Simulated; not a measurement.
Program: an electronic-structure code. Geometries: PBE0-D4/def2-TZVP. ΔE: electronic, gas phase. CCSD(T)/CBS adds triple-zeta CCSD(T) − MP2 to the extrapolated MP2 energy (def2 sets, frozen cores). Functionals use def2-TZVPP. Elements past krypton have def2 core potentials. For Sn outer-core shells are correlated without core-valence functions, which leaves a few kJ/mol of doubt a bond. Each species was taken in one conformer, which may not be the lowest.

Reaction (substitution at a C–Si bond): `C[Si@@H](Cl)S[Si@@H](F)Cl` + `[CH3][Sn][OH]` → `C[O][Sn][CH3]` + `F[SiH](Cl)S[SiH2]Cl`

```
        level  ΔE (kcal/mol)
      PBE0-D4           27.6
       B2PLYP           26.5
          PBE           26.5
HF/def2-TZVPP           24.3
```

(1) What does CCSD(T)/CBS give? (Best estimate.)

Largest T1 diagnostic among the species: 0.017.

## Answers

(1) The program gave: +28.0 kcal/mol. The listed levels differ from it by -0.4, -1.5, -1.5, -3.7 kcal/mol.

In def2-TZVPP, CCSD(T) changes the Hartree–Fock value by +2.9 kcal/mol (the triples alone add +0.2 kcal/mol) and MP2 changes it by +4.8 kcal/mol. From PBE to PBE0 (25 % exact exchange), in def2-TZVPP and without D4, ΔE moves by +0.8 kcal/mol.

CCSD(T)/CBS has its own doubt, a few kJ/mol and more with outer-core shells, so smaller differences from it don't rank the levels.

Wall-clock times of runs on species here (7 to 12 atoms): PBE0-D4/def2-TZVPP single point (4 runs), 2 to 5.5 s each on 2 threads, plus one NVIDIA H100 GPU for 2 of the runs; PBE0-D4/def2-TZVP vibrational analysis (2 runs), 45 to 72 s each on 2 threads, plus one NVIDIA H100 GPU for one of the runs. The processor was AMD EPYC 7R13. The hosts and some GPUs were shared, and the program was a development build.
